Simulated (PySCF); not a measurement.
Static response to an electric field

Species: (ClZn-mu-OMe)2, C2H6Cl2O2Zn2 (singlet state).
Structure used (PBE0-D3(BJ)/def2-SVP), in Å, numbered top down from 1:
```
atom  x, y, z in Å
Zn1    0.499   -0.015    1.357
Cl2    1.218   -0.033    3.352
O3    -0.782    0.959    0.298
C4    -1.678    1.981    0.643
Zn5   -0.466    0.040   -1.363
Cl6   -1.188    0.061   -3.357
O7     0.840   -0.910   -0.314
C8     1.657   -2.004   -0.629
H9    -1.974    2.558   -0.249
H10   -2.598    1.576    1.103
H11   -1.220    2.680    1.363
H12    1.154   -2.964   -0.413
H13    1.924   -1.997   -1.699
H14    2.593   -1.975   -0.047
```

Level: B3LYP/def2-SVPD (PySCF), static field, nuclei fixed, core orbitals frozen in the response. The polarisability tensor in these axes (au):

```
x    95.11 -12.44  11.97
y   -12.44  93.80   4.10
z    11.97   4.10 124.95
```

Diagonalise the tensor; give its mean and Δα, where Δα² is half the sum of the squared differences of the eigenvalues.

Principal values 79.18, 105.52 and 129.16 au; mean 104.62 au = 15.50 Å³ = 17.25 × 10⁻⁴⁰ C²·m²/J; Δα = 43.31 au (41 % of the mean).

What is the dipole moment?

0.12 D at this geometry.

Orientational against electronic polarisability at 400 K (dilute gas, rigid molecules)?

In Gaussian units μ²/3kT = 0.09 Å³ against 15.50 Å³, a ratio of 0.01; the Debye molar polarisation (4π/3)N_A(α + μ²/3kT) is 39.3 cm³/mol, leaving out the vibrational part.

What molar refraction does this α imply?

Lorentz–Lorenz: R = (4π/3)N_A α = 2.5225 cm³/(mol·Å³) × 15.50 Å³ = 39.1 cm³/mol, in the limit of long wavelengths.

What depolarisation ratio follows for Rayleigh scattering of linearly polarised light, taking the static tensor?

ρ = 3Δα²/(45ᾱ² + 4Δα²) = 5626.2/(492544 + 7501.6) = 0.0113.

Isolated species at its PBE0-D3(BJ)/def2-SVP geometry, gas phase.

Time and hardware: the TDDFT B3LYP/def2-SVPD run behind this (14 atoms in its input) took 8.1 min on one thread of Arm Neoverse V1, with a peak memory of 1.4 GiB. The host was shared with other jobs, which can slow a run.
